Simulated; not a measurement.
The input (input.yaml):

```yaml
crystal:
  periodic: [false, false, false]
  atoms:
    - { symbol: B, position_ang: [0.0, 0.0, 0.0] }
    - { symbol: F, position_ang: [0.0, 0.0, 1.32] }
    - { symbol: "N", position_ang: [1.3423, 0.0, -0.775] }
    - { symbol: H, position_ang: [1.8089, -0.9179, -1.0268] }
    - { symbol: H, position_ang: [1.7937, 0.9179, -1.0532] }
    - { symbol: Cl, position_ang: [-1.6108, 0.0, -0.93] }
basis:
  gaussian: { orbitals: def2-SVP }
hamiltonian:
  xc: pbe0
  dispersion: d4
relax:
  f_tol: 0.02
  max_steps: 40
output:
  orbitals: {}
```

Launched with:

```bash
$ dft run input.yaml --threads 2 --pin off --max-ram 3072MiB --backend cpu --events-out ev --progress --plain --runs-dir out
```

Hardware: 2 threads of Arm Neoverse V2, on a shared host.

Question: Roughly how long does this run take, and how much memory?

Answer: 11 s, with a peak of 0.16 GiB, for 10 ionic steps.
